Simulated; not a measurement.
```yaml
crystal:
  periodic: [false, false, false]
  atoms:
    - {symbol: C, position_ang: [-0.719251, -0.733705, 1.073211]}
    - {symbol: C, position_ang: [0.280275, 0.003744, 0.189960]}
    - {symbol: C, position_ang: [1.511114, 0.388366, 0.998005]}
    - {symbol: C, position_ang: [0.680819, -0.864754, -0.996762]}
    - {symbol: O, position_ang: [-0.285620, 1.221707, -0.269590]}
    - {symbol: Ga, position_ang: [-1.745514, 1.424773, -1.272773]}
    - {symbol: H, position_ang: [-1.606707, -1.016654, 0.499696]}
    - {symbol: H, position_ang: [-0.284101, -1.646602, 1.487181]}
    - {symbol: H, position_ang: [-1.029079, -0.093608, 1.902547]}
    - {symbol: H, position_ang: [2.214120, 0.938889, 0.369701]}
    - {symbol: H, position_ang: [2.015385, -0.496169, 1.394863]}
    - {symbol: H, position_ang: [1.224827, 1.031310, 1.832697]}
    - {symbol: H, position_ang: [1.369868, -0.318036, -1.644716]}
    - {symbol: H, position_ang: [-0.198383, -1.148917, -1.582242]}
    - {symbol: H, position_ang: [1.173599, -1.782787, -0.667374]}
    - {symbol: H, position_ang: [-2.552626, 0.169993, -1.744015]}
    - {symbol: H, position_ang: [-2.048745, 2.922421, -1.570389]}
basis:
  gaussian: {orbitals: "6-311G**", point_charges: [{charge: 2.00, position_ang: [6.738, 0.772, -0.252]}]}
hamiltonian: {xc: {name: wB97X-V}}
output: {forces: true}
```

```sh
$ dft run in.yaml --threads 4 --pin off --events-out ev --progress --plain --max-ram 11315MiB
```

Task: How does the program answer? (An estimate is asked.)

Result: the program gave: The input was rejected before any iteration.
```
Error: <dir> can't be read: No such file or directory (os error 2)
```
